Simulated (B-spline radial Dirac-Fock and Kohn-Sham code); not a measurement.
**Total and shell-resolved photoionisation of Pa²⁺**

System: protactinium as Pa²⁺ in the configuration [Rn] 5f2 6d1.

Model: the independent-particle Dirac-Slater model, thresholds from Dirac-Fock. Program: a radial atomic solver.

Computed thresholds (eV): K 112612.4, L1 21132.9, L2 20331.9, L3 16749.3, M1 5390.9, M2 5029.8, M3 4199.4, M4 3629.1, M5 3462.0, N1 1410.5, N2 1248.0, N3 1030.8, N4 770.5, N5 730.4, N6 386.4, N7 376.4, O1 331.4, O2 266.8, O3 216.9, O4 119.3, O5 111.8, O6 18.81, O7 18.20, P1 66.47, P2 46.05, P3 37.46, P4 17.15, P5 16.77.

```
photon energy (eV)  total (b)  K (%)  L (%)  M (%)  N (%)  O (%)  P (%)
              27.9  6.362e+06      –      –      –      –   70.9   29.1
              41.5  9.250e+06      –      –      –      –   63.0   37.0
              62.5  5.957e+06      –      –      –      –   66.1   33.9
              67.7  5.119e+06      –      –      –      –   66.1   33.9
              79.2  3.453e+06      –      –      –      –   67.8   32.2
               130  5.009e+06      –      –      –      –   93.6    6.4
               168  1.459e+06      –      –      –      –   86.5   13.5
               224     834800      –      –      –      –   84.9   15.1
               268     765900      –      –      –      –   87.2   12.8
               453  3.038e+06      –      –      –   81.9   16.5    1.6
               501  4.282e+06      –      –      –   88.0   11.0    1.0
              1300  1.664e+06      –      –      –   89.6    9.7    0.7
              1380  1.481e+06      –      –      –   89.4    9.9    0.7
              1400  1.439e+06      –      –      –   89.3   10.0    0.7
              2530     422500      –      –      –   86.8   12.2    1.0
              5620     277900      –      –   76.2   19.8    3.6    0.4
              9050      85090      –      –   75.9   19.7    4.0    0.5
             10600      57010      –      –   75.8   19.6    4.1    0.5
             17500      37250      –   58.1   31.6    8.3    1.8    0.3
             34100      10710      –   74.9   18.8    5.0    1.2    0.2
             36300       9095      –   74.9   18.8    4.9    1.2    0.2
             51000       3699      –   75.2   18.5    4.9    1.2    0.2
             75700       1281      –   75.4   18.3    4.9    1.2    0.2
            135000       1172   77.2   17.2    4.2    1.1    0.3    0.0
```

Run: 15 s of CPU time on 1 thread of Neoverse-N1 (shared host), peak memory 0.53 GiB.
